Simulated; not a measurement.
Minus the highest occupied eigenvalue as an estimate of the ionisation energy, Cu to Cu19+. The LB94 potential has the -1/r tail that LDA and GGA lack but no energy functional. Calculated with a radial shooting solver on a logarithmic mesh with Libxc functionals: non-relativistic Kohn-Sham, LB94 model potential, spin-polarised, spherical densities, point nucleus; open shells are filled with parallel spins first.

species,configuration,HOMO,-e(HOMO) (eV),<r> (bohr),"IE, NIST (eV)",kind
Cu,[Ar] 3d10 4s1,4s up,8.839,2.76,7.726,exp.
Cu+,[Ar] 3d10,3d,21.818,0.981,20.292,exp.
Cu2+,[Ar] 3d9,3d down,39.075,0.907,36.84,exp.
Cu3+,[Ar] 3d8,3d down,59.079,0.849,57.38,semi-emp.
Cu4+,[Ar] 3d7,3d down,81.435,0.803,80,semi-emp.
Cu5+,[Ar] 3d6,3d down,105.88,0.764,103,semi-emp.
Cu6+,[Ar] 3d5,3d up,137.66,0.722,139,semi-emp.
Cu7+,[Ar] 3d4,3d up,166.63,0.693,166,theory
Cu8+,[Ar] 3d3,3d up,197.35,0.667,198,theory
Cu9+,[Ar] 3d2,3d up,229.73,0.644,232.2,semi-emp.
Cu10+,[Ar] 3d1,3d up,263.69,0.622,265.3,exp.
Cu11+,[Ar],3p,364.44,0.643,367,semi-emp.
Cu12+,[Ne] 3s2 3p5,3p down,398.91,0.631,401.0,semi-emp.
Cu13+,[Ne] 3s2 3p4,3p down,434.19,0.619,436,semi-emp.
Cu14+,[Ne] 3s2 3p3,3p up,475.76,0.610,483,semi-emp.
Cu15+,[Ne] 3s2 3p2,3p up,513.04,0.599,519,semi-emp.
Cu16+,[Ne] 3s2 3p1,3p up,551.06,0.589,553,semi-emp.
Cu17+,[Ne] 3s2,3s,628.00,0.593,633,semi-emp.
Cu18+,[Ne] 3s1,3s up,668.40,0.586,670.61,semi-emp.
Cu19+,[Ne],2p,1672.6,0.203,1691,semi-emp.

Reference values: NIST Atomic Spectra Database (exp. = measured, semi-emp. = semi-empirical, theory = theoretical value adopted there). Open shells are spherical and high-spin; term and fine-structure splittings are not resolved. For the highly charged ions the gap to NIST does not measure LB94 alone. Relativity, which these runs lack, binds the s electron of Cu18+ more strongly by about 4 eV (Dirac minus Schroedinger energy of a one-electron ion with the same level; inner penetration adds to it), while NIST minus -e(HOMO) is 2.209 eV. Steps in the NIST column where removal passes from j = l + 1/2 to j = l - 1/2 have no counterpart in these runs.

Time and hardware: 20 timed runs behind this needed 0.09 to 5.4 s of wall time each (median 0.15 s), on one thread (processor not recorded).
